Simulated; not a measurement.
`[CH3][Al]([Cl])[GaH2]` + NH₃ → `[CH3][Al]([NH2])[Cl]` + `[GaH3]`  (cleavage of the Al–Ga bond)

Gas-phase electronic energies from the program, PBE0-D4/def2-TZVP geometries. CCSD(T)/CBS adds triple-zeta CCSD(T) − MP2 to the extrapolated MP2 energy (def2 sets, frozen cores). This one scheme is used for every species. DFT in def2-TZVPP. HSE06 is defined as in plane-wave codes. For Ga outer-core shells are correlated without core-valence functions, which leaves a few kJ/mol of doubt a bond. Scalar relativity is left out up to krypton. Each species was taken in one conformer, which may not be the lowest.

| level | ΔE (kJ/mol) | difference from CCSD(T)/CBS |
| --- | --- | --- |
| r2SCAN-D4 | -72.4 | -4.1 |
| ωB97X-V | -74.2 | -5.9 |
| revPBE | -53.0 | 15.3 |
| HSE06 | -59.9 | 8.4 |
| RPA@PBE/def2-TZVPP | -68.9 | -0.6 |
| HF/def2-SVP | -86.0 | -17.7 |
| CCSD(T)/def2-SVP | -78.3 | -10.0 |
| SCS-MP2/def2-TZVPP | -78.7 | -10.4 |
| CCSD/def2-TZVPP | -72.4 | -4.1 |
| CCSD(T)/def2-TZVPP | -70.9 | -2.6 |
| CCSD(T)/CBS | -68.3 | 0 |

Largest T1 diagnostic among the species: 0.013.

From BLYP to BHLYP (50 % exact exchange), in def2-TZVPP and without D4, ΔE moves by −10.6 kJ/mol. At CCSD(T), def2-SVP lies −10.0 kJ/mol from the extrapolated value and def2-TZVPP −2.6 kJ/mol.

CCSD(T)/CBS has its own doubt, a few kJ/mol and more with outer-core shells, so smaller differences from it don't rank the levels.

Wall times of runs on species here (4 to 9 atoms): CCSD(T)/def2-SVP single point (4 runs), 0.51 to 7.5 s each on 2 threads; PBE0-D4/def2-TZVP vibrational analysis (4 runs), 7.5 s to 2.3 min each on 2 threads, plus one NVIDIA H100 GPU for one of the runs. The processor was AMD EPYC 7R13 (where recorded). Some hosts and some GPUs were shared, and the program was a development build.
